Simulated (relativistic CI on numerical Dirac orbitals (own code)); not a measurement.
**One change at a time: Cf⁸¹⁺**

Base calculation: Dirac-Coulomb-Breit CI, separate exchange-only KLI orbitals for each configuration, QED by a radiative potential, unscaled Slater integrals.

Configuration list (outside the closed core [Ne]): 3s²3p⁵, 3s²3p⁴3d, 3s3p⁶, 3s3p⁵3d, 3s3p⁴3d², 3p⁶3d, 3s²3p³3d4p, 3s²3p⁴4s, 3s3p⁴3d4s, 3s²3p⁴4p, 3p⁶4s, 3s²3p⁴4d, 3p⁶4p, 3s²3p⁴4f, 3s3p⁵4s, 3s3p⁵4p, 3p⁵3d4p, 3s3p⁵4d, 3s3p⁵4f, 3s²3p⁴5s, 3s²3p³4s4p, 3s²3p⁴5p, 3s²3p⁴5d, 3s²3p⁴5f, 3s²3p⁴5g, 3s3p⁴4s², 3s3p⁵5s, 3s²3p⁴6s, 3s²3p³3d², 3s²3p²3d³, 3s3p³3d³, 3s²3p²3d²4s, 3s²3p²3d²4p, 3s²3p²3d²4d, 3p⁵3d², 3p⁴3d³, 3p⁴3d²4s, 3p⁴3d²4p, 3p⁴3d²4d, 3s²3p³3d4s, 3s3p³3d²4s, 3s²3p²3d4s², 3s²3p²3d4s4p, 3s²3p²3d4s4d, 3p⁵3d4s, 3p⁴3d4s², 3p⁴3d4s4p, 3p⁴3d4s4d, 3s²3p³4s², 3s3p³3d4s², 3s²3p²4s²4p, 3s²3p²4s²4d, 3s²3p³4p², 3s²3p²3d4p², 3s3p³3d4p², 3s²3p²4s4p², 3s²3p²4p³, 3s²3p²4p²4d. Double excitations out of closed p, d and f shells are left out; levels of such configurations are missing from the list, as are those of other unlisted configurations, and high levels can miss mixing partners. These lack a partner that the ground configuration has and come out too high: 3s²3p⁴4f, 3s3p⁵4p, 3s3p⁵4d, 3s3p⁵4f, 3s²3p⁴5s.

Variants: (1) valence Slater integrals scaled by 0.9; (2) Breit term removed; (3) one mean potential for all configurations. Shifts of the energy above 3s²3p⁵ ²P°3/2, in eV, for the lowest level and the first level of each name with at least 55 % of one term (blank where a level changes its place among those of its configuration and J or its character, or is not in the variant):

| Level | Base | Δ(1) | Δ(2) | Δ(3) |
| --- | --- | --- | --- | --- |
| 3s²3p⁵ ²P°3/2 | 0.00 | 0.00 | 0.00 | 0.00 |
| 3s²3p⁴3d ⁴F9/2 | 633.82 | +1.04 | +10.70 | -0.54 |
| 3s²3p⁴3d ²P1/2 | 648.20 | +0.05 | +8.43 | -0.54 |
| 3s²3p⁴3d ²D5/2 | 676.88 | -2.88 | +7.77 | -0.55 |
| 3s²3p⁵ ²P°1/2 | 1414.03 | +0.59 | +13.44 | +0.01 |
| 3s3p⁶ ²S1/2 | 1716.36 | +5.32 | +6.70 | -0.14 |
| 3s²3p⁴3d ⁴D1/2 | 1740.41 | +3.67 | +14.94 | -0.44 |

At this charge energies of transitions that change n are usually good to better than 1 %, and those within a shell (Δn = 0) to a few per cent.

Ionisation energy from the two ground configurations alone: base 11463.7 eV; Breit term removed 11480 eV. The NIST ASD value (theoretical) is 11470 eV.

LS names give the leading component of a level, which can be under half, so a name can repeat, a term be missing and a line seem to break the LS rules.

Cost: 4 timed runs behind this took 9.7 to 12 s of wall time each, on one thread of Arm Neoverse V2. The hosts were shared with other jobs.
